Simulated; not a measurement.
The numbers below are computed, except where a source is named.
Task: Ionisation of neutral astatine, [Hg] 6p5, to At+, [Hg] 6p4, under several functionals. Scalar-relativistic Kohn-Sham, spin-polarised, spherical densities, finite nucleus; open shells are filled with parallel spins first (spin-orbit coupling, left out, can overturn this in heavy ions); a radial shooting solver on a logarithmic mesh with Libxc functionals. Known Delta-SCF values: LDA (Slater exchange, Perdew-Zunger correlation) 10.293 eV; AM05 9.943 eV; B86b exchange with PBE correlation 9.974 eV. What does PBE give, and what is its highest occupied eigenvalue?

Result: 9.950 eV by Delta-SCF; the 6p eigenvalue is -6.354 eV. NIST: 9.318 eV (measured).

Run times: 16 timed runs behind this needed 0.37 to 0.5 s of wall time each (median 0.44 s), on one thread of Intel Xeon Platinum 8259CL. The hosts were shared, so the times are rough.
